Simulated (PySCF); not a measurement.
Ionisation energy of Pa⁷³⁺ by level of theory

Pa⁷³⁺ [Ar] (1S) → Pa⁷⁴⁺ [Ne] 3s2 3p5 (2P), as a difference of total energies. Computed with PySCF 2.14 in an uncontracted even-tempered set (17 s from 25 bohr⁻², ratio 2.5; 13 p from 32 bohr⁻², ratio 2.5; 4 d from 130 bohr⁻², ratio 2.7; 4 f from 190 bohr⁻², ratio 2.7), with scalar relativity by spin-free X2C-1e. Correlated levels: outer shells: 1s2 frozen; virtual orbitals above 40 to 60 times the deepest correlated orbital energy dropped. The calculations carry no spin-orbit coupling.

| method | ionisation energy (eV) |
| --- | --- |
| UHF | 9755.1 |
| LDA | 9754.4 |
| PBE | 9755.9 |
| PBE0 | 9756.3 |
| r2SCAN | 9758.0 |
| TPSS | 9756.4 |
| revPBE | 9755.9 |
| MP2 (outer shells) | 9756.3 |
| SCS-MP2 (outer shells) | 9756.2 |

A first-order spin-orbit estimate (lowest level to lowest level, LS coupling) adds -285.0 eV.

Breit and QED terms and the two-electron picture change are absent.

For comparison: 9460 ± 90 eV (theoretical estimate listed by NIST; NIST Atomic Spectra Database, ionization energies).
